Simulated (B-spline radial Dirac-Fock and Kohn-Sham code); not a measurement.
**The free hassium atom: differential elastic cross section for electrons at 1.01 keV**

The computed values come from a radial B-spline solver: relativistic (Dirac) partial waves in the static field of the Dirac-Fock atom with Furness-McCarthy exchange, without polarisation or absorption potentials.

| θ (°) | dσ/dΩ (Å²/sr) | Sherman function |
| --- | --- | --- |
| 0 | 47.7 | 0.000 |
| 10 | 5.80 | 0.005 |
| 20 | 0.841 | 0.011 |
| 30 | 0.258 | -0.066 |
| 40 | 0.105 | -0.070 |
| 50 | 0.121 | 0.143 |
| 60 | 0.0868 | 0.246 |
| 70 | 0.0129 | 0.287 |
| 80 | 0.0271 | -0.390 |
| 90 | 0.0938 | -0.081 |
| 100 | 0.0816 | 0.018 |
| 110 | 0.0142 | 0.071 |
| 120 | 0.0202 | -0.407 |
| 130 | 0.0849 | -0.161 |
| 140 | 0.0762 | -0.126 |
| 150 | 0.00671 | -0.260 |
| 160 | 0.0459 | 0.054 |
| 170 | 0.223 | 0.010 |
| 180 | 0.330 | 0.000 |

Question: What integrated cross sections go with this distribution?

Answer: The total elastic cross section is 3.24 Å², the first transport cross section 0.785 Å² and the second, weighted with (3/2) sin²θ, 0.872 Å². The mean deflection is ⟨1 − cos θ⟩ = 0.242, and 11 % of the collisions scatter beyond 90°.

On this grid of angles the cross section has minima near 40°, 70°, 110°, 150°, from interference among the few low partial waves with large phase shifts.

Phase shifts modulo π (rad) for κ = −1 to −5: 0.431, 1.060, -1.167, -0.315, 0.649.
